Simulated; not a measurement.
**Nudged elastic band run: Cl₂Ge₂H₆O**

The input (input.yaml):

```yaml
crystal:
  periodic: [false, false, false]
  atoms:
    - { symbol: Ge, position_ang: [0.380338, -0.197045, 0.159319] }
    - { symbol: Ge, position_ang: [0.212136, -0.014002, 2.603081] }
    - { symbol: H, position_ang: [-0.57992, -1.198317, 3.144462] }
    - { symbol: H, position_ang: [1.6545, -0.077549, 3.135445] }
    - { symbol: H, position_ang: [-0.402131, 1.332806, 2.966445] }
    - { symbol: H, position_ang: [1.77294, -0.333889, -0.451276] }
    - { symbol: Cl, position_ang: [-0.490877, 1.545346, -0.823383] }
    - { symbol: Cl, position_ang: [-0.72682, -1.92579, -0.578847] }
    - { symbol: O, position_ang: [-2.694569, 0.101032, 1.357467] }
    - { symbol: H, position_ang: [-2.796321, 0.826883, 0.75846] }
    - { symbol: H, position_ang: [-2.905676, -0.670774, 0.851727] }
basis:
  gaussian: { orbitals: def2-SVP }
hamiltonian:
  xc: hf
neb:
  order_check: false
  images: 7
  f_tol: 0.03
  max_iterations: 60
  final_atoms:
    - { symbol: Ge, position_ang: [-0.54386361, 0.34840244, -1.21884035] }
    - { symbol: Ge, position_ang: [-0.16387185, -0.49356636, 4.08418364] }
    - { symbol: H, position_ang: [-0.48902837, -1.1874437, 5.41231534] }
    - { symbol: H, position_ang: [1.00724166, -1.2154975, 3.4051987] }
    - { symbol: H, position_ang: [0.22716839, 0.9651549, 4.35171242] }
    - { symbol: H, position_ang: [0.66553715, 0.87943111, -0.4881941] }
    - { symbol: Cl, position_ang: [-0.69210017, 1.20484807, -3.1818202] }
    - { symbol: Cl, position_ang: [-0.42023855, -1.77981225, -1.46786664] }
    - { symbol: O, position_ang: [-1.96650262, 0.74002489, -0.30726922] }
    - { symbol: H, position_ang: [-2.81103351, 0.46230262, -0.63169727] }
    - { symbol: H, position_ang: [-1.38970852, -0.53514322, 3.16517767] }
  initial_path:
    images:
      - { positions_ang: [[0.380338, -0.197045, 0.159319], [0.212136, -0.014002, 2.603081], [-0.57992, -1.198317, 3.144462], [1.6545, -0.077549, 3.135445], [-0.402131, 1.332806, 2.966445], [1.77294, -0.333889, -0.451276], [-0.490877, 1.545346, -0.823383], [-0.72682, -1.92579, -0.578847], [-2.694569, 0.101032, 1.357467], [-2.796321, 0.826883, 0.75846], [-2.905676, -0.670774, 0.851727]] }
      - { positions_ang: [[0.28142827, -0.1509157, 0.11747417], [0.16353631, -0.00119975, 2.6376336], [-0.77617515, -1.00030657, 3.17920926], [1.51860457, -0.2906141, 3.16737624], [-0.22010277, 1.36854934, 3.03210526], [1.6896598, -0.25034326, -0.47398193], [-0.64251814, 1.60132106, -0.80922789], [-0.80554643, -1.9075287, -0.60961314], [-2.51382231, 0.06972277, 1.18522846], [-2.72613294, 0.45235129, 0.59779997], [-2.54533121, -0.50233538, 1.098896]] }
      - { positions_ang: [[0.18251855, -0.10478639, 0.07562933], [0.11493662, 0.01160251, 2.6721862], [-0.9724303, -0.80229614, 3.21395653], [1.38270914, -0.50367921, 3.19930747], [-0.03807453, 1.40429269, 3.09776552], [1.6063796, -0.16679752, -0.49668787], [-0.79415928, 1.65729611, -0.79507278], [-0.88427286, -1.88926741, -0.64037927], [-2.33307563, 0.03841353, 1.01298992], [-2.65594489, 0.07781957, 0.43713994], [-2.18498641, -0.33389676, 1.34606499]] }
      - { positions_ang: [[0.08360882, -0.05865709, 0.0337845], [0.06633692, 0.02440476, 2.7067388], [-1.16868545, -0.6042857, 3.24870379], [1.2468137, -0.71674431, 3.23123871], [0.1439537, 1.44003603, 3.16342578], [1.5230994, -0.08325177, -0.5193938], [-0.94580042, 1.71327117, -0.78091767], [-0.96299928, -1.87100611, -0.67114541], [-2.15232894, 0.0071043, 0.84075139], [-2.58575683, -0.29671214, 0.27647991], [-1.82464162, -0.16545814, 1.59323399]] }
      - { positions_ang: [[-0.0153009, -0.01252778, -0.00806033], [0.01773723, 0.03720702, 2.7412914], [-1.36494061, -0.40627527, 3.28345106], [1.11091827, -0.92980941, 3.26316995], [0.32598193, 1.47577938, 3.22908604], [1.4398192, 0.00029397, -0.54209973], [-1.09744157, 1.76924623, -0.76676256], [-1.04172571, -1.85274481, -0.70191154], [-1.97158225, -0.02420493, 0.66851285], [-2.51556877, -0.67124385, 0.11581989], [-1.46429683, 0.00298048, 1.84040298]] }
      - { positions_ang: [[-0.14744158, 0.07770477, -0.31075534], [-0.02766504, -0.09548633, 3.07701446], [-1.14596255, -0.60156738, 3.81566713], [1.08499912, -1.00123143, 3.29867714], [0.30127855, 1.34812326, 3.50974264], [1.24624869, 0.22007825, -0.52862332], [-0.99610622, 1.62814669, -1.37052697], [-0.88635392, -1.83451167, -0.89340032], [-1.97031234, 0.16685252, 0.42456733], [-2.58943496, -0.38785724, -0.0710594], [-1.44564975, -0.13155045, 2.17159666]] }
      - { positions_ang: [[-0.27958225, 0.16793733, -0.61345034], [-0.07306731, -0.22817967, 3.41273752], [-0.92698449, -0.79685949, 4.3478832], [1.05907996, -1.07265345, 3.33418433], [0.27657516, 1.22046714, 3.79039923], [1.05267818, 0.43986254, -0.51514691], [-0.89477087, 1.48704715, -1.97429138], [-0.73098213, -1.81627853, -1.08488909], [-1.96904244, 0.35790998, 0.18062182], [-2.66330114, -0.10447062, -0.25793869], [-1.42700267, -0.26608137, 2.50279033]] }
      - { positions_ang: [[-0.41172293, 0.25816988, -0.91614535], [-0.11846958, -0.36087301, 3.74846058], [-0.70800643, -0.99215159, 4.88009927], [1.03316081, -1.14407547, 3.36969152], [0.25187178, 1.09281102, 4.07105582], [0.85910766, 0.65964682, -0.5016705], [-0.79343552, 1.34594761, -2.57805579], [-0.57561034, -1.79804539, -1.27637786], [-1.96777253, 0.54896744, -0.0633237], [-2.73716733, 0.178916, -0.44481798], [-1.40835559, -0.4006123, 2.833984]] }
      - { positions_ang: [[-0.54386361, 0.34840244, -1.21884035], [-0.16387185, -0.49356636, 4.08418364], [-0.48902837, -1.1874437, 5.41231534], [1.00724166, -1.2154975, 3.4051987], [0.22716839, 0.9651549, 4.35171242], [0.66553715, 0.87943111, -0.4881941], [-0.69210017, 1.20484807, -3.1818202], [-0.42023855, -1.77981225, -1.46786664], [-1.96650262, 0.74002489, -0.30726922], [-2.81103351, 0.46230262, -0.63169727], [-1.38970852, -0.53514322, 3.16517767]] }
```

Run as:

```bash
$ dft run input.yaml --threads 4 --pin off --max-ram 5120MiB --backend cpu --events-out ev --progress --plain --runs-dir out
```

Output, in part (warnings, iteration lines, the closing report on the highest movable image, with atoms numbered from 0):

```
NEB end point (image 0): max|allowed force component| = 2.330e-3 eV/Å (the criterion of neb.relax_end_points is 1.000e-2)
NEB end point (image 8): max|allowed force component| = 2.368e-2 eV/Å (the criterion of neb.relax_end_points is 1.000e-2)
NEB iter   1: max|band force component| = 1.123e2 eV/Å  barrier→ = 23.9356 eV  barrier← = 23.9459 eV  Δτ_max = 0.2000 Å  (306 SCF iters)
NEB iter   2: max|band force component| = 5.906e1 eV/Å  barrier→ = 12.0537 eV  barrier← = 12.0640 eV  Δτ_max = 0.2000 Å  (263 SCF iters)
NEB iter   3: max|band force component| = 2.275e1 eV/Å  barrier→ = 4.1997 eV  barrier← = 4.2100 eV  Δτ_max = 0.2000 Å  (235 SCF iters)
NEB iter   4: max|band force component| = 9.774e0 eV/Å  barrier→ = 2.4112 eV  barrier← = 2.4215 eV  Δτ_max = 0.1997 Å  (242 SCF iters)
NEB iter   5: max|band force component| = 3.409e0 eV/Å  barrier→ = 2.9759 eV  barrier← = 2.9862 eV  Δτ_max = 0.2000 Å  (240 SCF iters)
NEB iter   6: max|band force component| = 6.072e0 eV/Å  barrier→ = 3.2349 eV  barrier← = 3.2452 eV  Δτ_max = 0.1071 Å  (238 SCF iters)
NEB iter   7: max|band force component| = 2.269e0 eV/Å  barrier→ = 3.2814 eV  barrier← = 3.2917 eV  Δτ_max = 0.0527 Å  (230 SCF iters)
NEB iter   8: max|band force component| = 1.667e0 eV/Å  barrier→ = 3.1914 eV  barrier← = 3.2018 eV  Δτ_max = 0.0509 Å  (230 SCF iters)
NEB iter   9: max|band force component| = 1.521e0 eV/Å  barrier→ = 3.1090 eV  barrier← = 3.1193 eV  Δτ_max = 0.0505 Å  (234 SCF iters)
NEB iter  10: max|band force component| = 8.030e-1 eV/Å  barrier→ = 3.0360 eV  barrier← = 3.0463 eV  Δτ_max = 0.1003 Å  (236 SCF iters)
NEB iter  11: max|band force component| = 6.998e-1 eV/Å  barrier→ = 2.9245 eV  barrier← = 2.9348 eV  CI = image 4  Δτ_max = 0.2000 Å  (228 SCF iters)
NEB iter  12: max|band force component| = 3.621e0 eV/Å  barrier→ = 3.1089 eV  barrier← = 3.1192 eV  CI = image 4  Δτ_max = 0.1017 Å  (233 SCF iters)
NEB iter  13: max|band force component| = 1.059e0 eV/Å  barrier→ = 3.2404 eV  barrier← = 3.2507 eV  CI = image 4  Δτ_max = 0.1992 Å  (232 SCF iters)
NEB iter  14: max|band force component| = 1.271e0 eV/Å  barrier→ = 3.1711 eV  barrier← = 3.1814 eV  CI = image 4  Δτ_max = 0.1023 Å  (232 SCF iters)
NEB iter  15: max|band force component| = 1.633e0 eV/Å  barrier→ = 3.1376 eV  barrier← = 3.1479 eV  CI = image 4  Δτ_max = 0.0500 Å  (233 SCF iters)
NEB iter  16: max|band force component| = 8.350e-1 eV/Å  barrier→ = 3.1241 eV  barrier← = 3.1344 eV  CI = image 4  Δτ_max = 0.0500 Å  (239 SCF iters)
NEB iter  17: max|band force component| = 7.192e-1 eV/Å  barrier→ = 3.1121 eV  barrier← = 3.1224 eV  CI = image 4  Δτ_max = 0.0999 Å  (238 SCF iters)
NEB iter  18: max|band force component| = 4.311e-1 eV/Å  barrier→ = 3.0915 eV  barrier← = 3.1018 eV  CI = image 4  Δτ_max = 0.2000 Å  (233 SCF iters)
NEB iter  19: max|band force component| = 4.765e0 eV/Å  barrier→ = 3.0851 eV  barrier← = 3.0954 eV  CI = image 4  Δτ_max = 0.1010 Å  (237 SCF iters)
NEB iter  20: max|band force component| = 2.107e0 eV/Å  barrier→ = 3.0714 eV  barrier← = 3.0817 eV  CI = image 4  Δτ_max = 0.1998 Å  (232 SCF iters)
NEB iter  21: max|band force component| = 1.495e0 eV/Å  barrier→ = 3.0761 eV  barrier← = 3.0864 eV  CI = image 4  Δτ_max = 0.2000 Å  (240 SCF iters)
NEB iter  22: max|band force component| = 2.758e0 eV/Å  barrier→ = 3.0643 eV  barrier← = 3.0746 eV  CI = image 4  Δτ_max = 0.1006 Å  (239 SCF iters)
NEB iter  23: max|band force component| = 1.884e0 eV/Å  barrier→ = 3.0474 eV  barrier← = 3.0577 eV  CI = image 4  Δτ_max = 0.2000 Å  (230 SCF iters)
NEB iter  24: max|band force component| = 1.107e0 eV/Å  barrier→ = 3.0443 eV  barrier← = 3.0546 eV  CI = image 4  Δτ_max = 0.1965 Å  (230 SCF iters)
NEB iter  25: max|band force component| = 3.558e-1 eV/Å  barrier→ = 3.0421 eV  barrier← = 3.0525 eV  CI = image 4  Δτ_max = 0.2000 Å  (229 SCF iters)
NEB iter  26: max|band force component| = 1.496e0 eV/Å  barrier→ = 3.0254 eV  barrier← = 3.0357 eV  CI = image 4  Δτ_max = 0.1018 Å  (238 SCF iters)
NEB iter  27: max|band force component| = 1.607e-1 eV/Å  barrier→ = 3.0155 eV  barrier← = 3.0258 eV  CI = image 4  Δτ_max = 0.1502 Å  (229 SCF iters)
NEB iter  28: max|band force component| = 5.544e-1 eV/Å  barrier→ = 3.0053 eV  barrier← = 3.0156 eV  CI = image 4  Δτ_max = 0.0756 Å  (230 SCF iters)
NEB iter  29: max|band force component| = 3.407e-1 eV/Å  barrier→ = 2.9919 eV  barrier← = 3.0022 eV  CI = image 4  Δτ_max = 0.0752 Å  (229 SCF iters)
NEB iter  30: max|band force component| = 4.205e-1 eV/Å  barrier→ = 2.9886 eV  barrier← = 2.9989 eV  CI = image 4  Δτ_max = 0.0378 Å  (233 SCF iters)
NEB iter  31: max|band force component| = 2.780e-1 eV/Å  barrier→ = 2.9868 eV  barrier← = 2.9971 eV  CI = image 4  Δτ_max = 0.0380 Å  (231 SCF iters)
NEB iter  32: max|band force component| = 3.817e-1 eV/Å  barrier→ = 2.9856 eV  barrier← = 2.9959 eV  CI = image 4  Δτ_max = 0.0189 Å  (230 SCF iters)
NEB iter  33: max|band force component| = 5.162e-2 eV/Å  barrier→ = 2.9850 eV  barrier← = 2.9953 eV  CI = image 4  Δτ_max = 0.0377 Å  (233 SCF iters)
NEB iter  34: max|band force component| = 1.082e-1 eV/Å  barrier→ = 2.9844 eV  barrier← = 2.9947 eV  CI = image 4  Δτ_max = 0.0188 Å  (231 SCF iters)
NEB iter  35: max|band force component| = 7.147e-2 eV/Å  barrier→ = 2.9840 eV  barrier← = 2.9943 eV  CI = image 4  Δτ_max = 0.0188 Å  (235 SCF iters)
NEB iter  36: max|band force component| = 6.286e-2 eV/Å  barrier→ = 2.9835 eV  barrier← = 2.9939 eV  CI = image 4  Δτ_max = 0.0188 Å  (231 SCF iters)
NEB iter  37: max|band force component| = 5.797e-2 eV/Å  barrier→ = 2.9831 eV  barrier← = 2.9934 eV  CI = image 4  Δτ_max = 0.0188 Å  (234 SCF iters)
NEB iter  38: max|band force component| = 5.550e-2 eV/Å  barrier→ = 2.9826 eV  barrier← = 2.9929 eV  CI = image 4  Δτ_max = 0.0188 Å  (232 SCF iters)
NEB iter  39: max|band force component| = 5.165e-2 eV/Å  barrier→ = 2.9821 eV  barrier← = 2.9924 eV  CI = image 4  Δτ_max = 0.0188 Å  (234 SCF iters)
NEB iter  40: max|band force component| = 4.588e-2 eV/Å  barrier→ = 2.9816 eV  barrier← = 2.9919 eV  CI = image 4  Δτ_max = 0.0188 Å  (233 SCF iters)
NEB iter  41: max|band force component| = 4.064e-2 eV/Å  barrier→ = 2.9812 eV  barrier← = 2.9915 eV  CI = image 4  Δτ_max = 0.0188 Å  (234 SCF iters)
NEB iter  42: max|band force component| = 4.237e-2 eV/Å  barrier→ = 2.9807 eV  barrier← = 2.9910 eV  CI = image 4  Δτ_max = 0.0188 Å  (234 SCF iters)
NEB iter  43: max|band force component| = 4.338e-2 eV/Å  barrier→ = 2.9803 eV  barrier← = 2.9906 eV  CI = image 4  Δτ_max = 0.0188 Å  (234 SCF iters)
NEB iter  44: max|band force component| = 4.181e-2 eV/Å  barrier→ = 2.9799 eV  barrier← = 2.9902 eV  CI = image 4  Δτ_max = 0.0189 Å  (234 SCF iters)
NEB iter  45: max|band force component| = 3.809e-2 eV/Å  barrier→ = 2.9795 eV  barrier← = 2.9898 eV  CI = image 4  Δτ_max = 0.0189 Å  (229 SCF iters)
NEB iter  46: max|band force component| = 4.185e-2 eV/Å  barrier→ = 2.9791 eV  barrier← = 2.9894 eV  CI = image 4  Δτ_max = 0.0094 Å  (229 SCF iters)
NEB iter  47: max|band force component| = 4.333e-2 eV/Å  barrier→ = 2.9789 eV  barrier← = 2.9892 eV  CI = image 4  Δτ_max = 0.0094 Å  (205 SCF iters)
NEB iter  48: max|band force component| = 4.002e-2 eV/Å  barrier→ = 2.9787 eV  barrier← = 2.9890 eV  CI = image 4  Δτ_max = 0.0094 Å  (203 SCF iters)
NEB iter  49: max|band force component| = 3.575e-2 eV/Å  barrier→ = 2.9786 eV  barrier← = 2.9889 eV  CI = image 4  Δτ_max = 0.0094 Å  (204 SCF iters)
NEB iter  50: max|band force component| = 2.883e-2 eV/Å  barrier→ = 2.9784 eV  barrier← = 2.9887 eV  CI = image 4  Δτ_max = 0.0000 Å  (442 SCF iters)
Total energy: -140062.46467594 eV, -5147.2006390926 hartree
Atom 0 at    -0.402419    -0.014798    -0.245350 Å, force    -0.000554     0.003521     0.002143 eV/Å
Atom 1 at    -0.150410     0.228564     2.979220 Å, force    -0.001612    -0.003995     0.001575 eV/Å
Atom 2 at    -0.916354     0.703378     4.241068 Å, force     0.000913     0.004296    -0.003423 eV/Å
Atom 3 at     0.750001    -0.938287     3.482490 Å, force    -0.003751     0.000101     0.002874 eV/Å
Atom 4 at     0.872649     1.368329     2.705244 Å, force     0.005130    -0.000893    -0.002293 eV/Å
Atom 5 at     0.948529    -0.558271     0.134424 Å, force    -0.000173    -0.000157    -0.000879 eV/Å
Atom 6 at    -0.600241     2.070836    -0.549868 Å, force    -0.002084     0.000526     0.001346 eV/Å
Atom 7 at    -0.893362    -0.972649    -2.126976 Å, force    -0.000428     0.001721    -0.001216 eV/Å
Atom 8 at    -1.999706    -0.610923     0.591214 Å, force     0.000834    -0.002124    -0.004849 eV/Å
Atom 9 at    -2.475064    -1.400428     0.333449 Å, force     0.002377    -0.002113     0.001235 eV/Å
Atom 10 at    -1.710024    -0.487050     1.577985 Å, force    -0.000651    -0.000882     0.003487 eV/Å
Dipole moment:    -0.464890    -0.585664    -0.685545 e Å
```

It converged. A structure lower than the last end lies on the path between it and the top, so the climb from that side starts below the end, which may itself be a saddle point or a shallow side well. Neighbouring images differ by up to 2.9 eV, so the band resolves the path poorly. A vibrational analysis at the climbing image gives one clearly imaginary mode, 411i cm⁻¹: a first-order saddle point. The orbitals stay closed-shell, which can raise the energy where a bond breaks towards radicals; this wasn't checked here.

Final band (atoms are numbered from 1 in the order of the input):

| image | path coordinate (Å) | energy (kJ/mol) | Ge1–Ge2 (Å) | O9–H11 (Å) | Ge1–O9 (Å) |
| --- | --- | --- | --- | --- | --- |
| 0 | 0.00 | 0.0 | 2.46 | 0.95 | 3.31 |
| 1 | 1.78 | 8.4 | 2.45 | 0.95 | 3.48 |
| 2 | 3.56 | 15.8 | 2.45 | 0.94 | 3.49 |
| 3 | 5.34 | 86.5 | 2.52 | 0.94 | 2.69 |
| 4 | 7.12 | 287.4 | 3.24 | 1.04 | 1.90 |
| 5 | 9.19 | 3.3 | 4.29 | 2.72 | 1.74 |
| 6 | 11.26 | -1.7 | 4.95 | 3.43 | 1.73 |
| 7 | 13.34 | -1.1 | 5.40 | 3.34 | 1.73 |
| 8 | 15.42 | -1.0 | 5.38 | 3.74 | 1.73 |

Time of the run: 13 min on 4 threads of Arm Neoverse V1, on a shared host, peak memory 0.46 GiB.
